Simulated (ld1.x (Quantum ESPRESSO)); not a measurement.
**neodymium: ultrasoft pseudisation with PBEsol, fully relativistic reference atom.**

| Quantity | Value |
| --- | --- |
| Element | neodymium |
| Generator | ld1.x (Quantum ESPRESSO) 7.5 |
| Type | ultrasoft |
| Functional | PBEsol |
| Relativity | fully relativistic |
| Frozen core | [Xe] 4f3 |
| Valence charge | 3 |
| Reference configuration | 5d2 6s1 6p0 |
| Partial waves | 6s (bound): rcut 3.05, rcutus 3.80 bohr; 6s channel at 2.15 Ry: rcut 3.05, rcutus 3.80 bohr; 6p (bound, empty): rcut 3.70, rcutus 3.95 bohr; 6p channel at 1.25 Ry: rcut 3.70, rcutus 3.95 bohr; 5d (bound): rcut 2.65, rcutus 3.10 bohr; 5d channel at 0.25 Ry: rcut 2.65, rcutus 3.10 bohr |
| Local potential | all-electron potential smoothed inside 2.75 bohr (lloc = -2) |
| Core correction | Bessel-smoothed model core inside 2.30 bohr |
| Augmentation charge | built from norm-conserving waves at rcut, not smoothed further |

Open shells are filled in proportion to 2j + 1 (rel_dist='average').

Question: Does this generation succeed?

Answer: No. ld1.x (Quantum ESPRESSO) 7.5 stopped with "run_pseudo: Errors in PS-KS equation": the pseudo-atom solver did not find the valence states with the expected number of nodes, which is the usual sign of a ghost state. Before that it printed "Warning: n=1, l=0 expected 0 nodes, found 1".

Cost: a run of the calculation behind this lasted 1.4 s of wall time on one thread (processor not recorded).
